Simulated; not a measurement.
Values are calculated unless marked as measured or tabulated.
All-electron atom: Po62+ in [Ar] 3d4.

Level of theory: scalar-relativistic Kohn-Sham, LDA (Slater exchange, VWN5 correlation), spin-polarised, spherical densities, finite nucleus; open shells are filled with parallel spins first (spin-orbit coupling, left out, can overturn this in heavy ions); Fermi nuclear charge, rms radius 5.5628 fm (a radial shooting solver on a logarithmic mesh with Libxc functionals).

Energy parts (Ry):
part                       energy
total                 -36522.7970
kinetic                42458.6460
electron-nucleus      -83078.8257
Hartree                 4546.5336
exchange-correlation    -449.1509

Orbitals (lengths in bohr, moments of r in powers of bohr; <r^-3> diverges for s and p1/2; r(90%) holds 90 % of the orbital's charge):
orbital  occ.  eigenvalue (Ry)  r(90%)      <r>  <r^-3>
1s up       1        -7176.460  0.0285  0.01555       -
1s down     1        -7176.403  0.0285  0.01555       -
2s up       1        -1559.558   0.101  0.06510       -
2s down     1        -1557.803   0.101  0.06505       -
2p up       3        -1379.883  0.0967  0.05930   32890
2p down     3        -1378.409  0.0966  0.05925   32960
3s up       1        -590.4140   0.235   0.1613       -
3s down     1        -588.3953   0.236   0.1615       -
3p up       3        -538.4212   0.240   0.1614    8706
3p down     3        -536.4221   0.240   0.1616    8659
3d up       4        -493.9992   0.220   0.1440    1064
3d down     0        -491.5223   0.221   0.1443    1061

The highest occupied level is 3d up at -6721.2 eV. Spin moment in Bohr magnetons: 4. For comparison, the ionisation energy in NIST's Atomic Spectra Database is 6856 eV (theoretical). In exact Kohn-Sham theory the highest level is minus the ionisation energy; the functional's error, spin-orbit coupling or QED terms that a run lacks, the filling of open shells and the uncertainty of a tabulated value can all part the two. The density falls to 0.001 e/bohr^3 at r = 0.53 bohr. The electron density at the nucleus is 3.457e+06 e/bohr^3 (large components only). Summed over all electrons, <r^2> = 0.3728 bohr^2, which gives a Langevin (diamagnetic) susceptibility term of -0.295 x 10^-6 cm^3/mol.

The calculation behind this took 0.11 s on one thread (processor not recorded).
